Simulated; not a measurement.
Results of a calculation; reference values are marked as such.
All-electron atom: Ra I in [Xe] 4f14 5d10 6s1.5 6p6 7s2 7p0.5 (fractional occupations, a model configuration). Code: a radial shooting solver on a logarithmic mesh with Libxc functionals. Model: Dirac Kohn-Sham, LDA (Slater exchange, Perdew-Wang correlation), spin-unpolarised, spherical densities, finite nucleus; open shells are shared between the two j in proportion to 2j + 1; Fermi nuclear charge, rms radius 5.7211 fm.

Unscreened Slater integrals over Kohn-Sham orbitals (hartree). Large and small components are both included. Empty in this configuration: 6d3/2.

integral             value
F0(7p3/2,7p3/2)    0.13847
F2(7p3/2,7p3/2)   0.074996
F0(7p3/2,7p1/2)    0.14678
G2(7p3/2,7p1/2)   0.076301
F0(7p3/2,7s1/2)    0.15988
G1(7p3/2,7s1/2)   0.080038
F0(7p3/2,6p3/2)    0.17638
F2(7p3/2,6p3/2)   0.037588
G0(7p3/2,6p3/2)  0.0064483
G2(7p3/2,6p3/2)  0.0087962
F0(7p3/2,6d3/2)    0.16625
F2(7p3/2,6d3/2)   0.062569
G1(7p3/2,6d3/2)   0.042996
G3(7p3/2,6d3/2)   0.030791
F0(7p1/2,7p1/2)    0.15745
F0(7p1/2,7s1/2)    0.17524
G1(7p1/2,7s1/2)    0.10832
F0(7p1/2,6p3/2)    0.19857
G2(7p1/2,6p3/2)   0.011239
F0(7p1/2,6d3/2)    0.18453
G1(7p1/2,6d3/2)   0.066030
F0(7s1/2,7s1/2)    0.20359
F0(7s1/2,6p3/2)    0.24910
G1(7s1/2,6p3/2)   0.028811
F0(7s1/2,6d3/2)    0.22184
G2(7s1/2,6d3/2)   0.089532
F0(6p3/2,6p3/2)    0.42247
F2(6p3/2,6p3/2)    0.23008
F0(6p3/2,6d3/2)    0.30666
F2(6p3/2,6d3/2)    0.13732
G1(6p3/2,6d3/2)    0.14734
G3(6p3/2,6d3/2)   0.091225
F0(6d3/2,6d3/2)    0.25413
F2(6d3/2,6d3/2)    0.13010

Cost: the run behind this took 0.26 s of wall time on one thread (processor not recorded).
